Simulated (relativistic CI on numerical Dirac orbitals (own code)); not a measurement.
**Pu5+: 5d photoemission**

Computed with this model: Dirac-Coulomb-Breit CI, orbitals from a KLI potential per configuration, model QED (radiative potential, 1s self-energy scaled to tabulated hydrogen-like ionisation energies), multiplet model of photoemission in the sudden approximation, unscaled Slater integrals; configurations [Rn] 5f3 → [Xe] 4f14 5d9 5f3 6s2 6p6; 80 K; Lorentzian 1.12 eV and Gaussian 0.6 eV FWHM. Energies are those of the free ion, without screening or charge transfer. The energies are binding energies and can lie tens of eV above those of solids. S is read from ⟨S²⟩ = S(S + 1).

free ion: ground-state S = 1.39, centroid 178.53 eV. Peaks (eV, height): 171.0 (70), 173.0 (100), 180.2 (26), 182.0 (50), 185.8 (8), 193.8 (13), 204.4 (11), 206.8 (7).

Strongest unbroadened transitions for free ion:

```
Energy (eV)  Relative strength
     170.82               49.7
     170.85               58.2
     171.18               46.4
     171.31               25.4
     172.42               51.1
     172.80               46.1
     172.82               41.5
     173.10               82.7
     173.30               49.2
     173.83               20.5
     178.91               15.5
     180.25               17.0
     181.83               20.6
     182.06              100.0
     193.85               35.0
     203.84               16.0
     204.64               23.8
     206.91               17.9
```
